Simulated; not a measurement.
Consider the redistribution: `OCN[SiH2]F` + `OBC(F)[SiH3]` → `F[SiH2]C(F)[SiH3]` + `OBNCO`.

Program: an electronic-structure code. Geometries: PBE0-D4/def2-TZVP. ΔE: electronic, gas phase. CCSD(T)/CBS is the MP2 limit (def2-TZVPP, def2-QZVPP) plus CCSD(T) − MP2 in def2-TZVPP, frozen cores. This one scheme is used for every species. Functionals use def2-TZVPP. B3LYP here is the variant with VWN-RPA as its local correlation; programs differ in this. One conformer a species, not always the lowest.

```
             level  ΔE (kJ/mol)
           PBE0-D4        -21.3
          B3LYP-D4        -20.5
            r2SCAN        -20.8
             B3LYP        -21.4
SCS-MP2/def2-TZVPP        -18.2
   CCSD/def2-TZVPP        -18.5
CCSD(T)/def2-TZVPP        -19.2
    CCSD/CBS(def2)        -18.5
```

Q: What does CCSD(T)/CBS give? (An estimate is asked.)

A: Computed: -19.2 kJ/mol. The listed levels differ from it by -2.1, -1.3, -1.6, -2.2, 1.0, 0.7, 0.0, 0.7 kJ/mol.

Largest T1 diagnostic among the species: 0.013.

CCSD(T)/CBS has its own doubt, a few kJ/mol and more with outer-core shells, so smaller differences from it don't rank the levels.

Wall times of runs on species here (11 atoms): PBE0-D4/def2-TZVPP single point (4 runs), 2.4 to 3.3 s each on 2 to 4 threads; PBE0-D4/def2-TZVP vibrational analysis, 4.8 min on 4 threads. They ran on various AMD EPYC and Arm Neoverse processors (where recorded). Some hosts were shared, so the times are rough. The program was a development build.
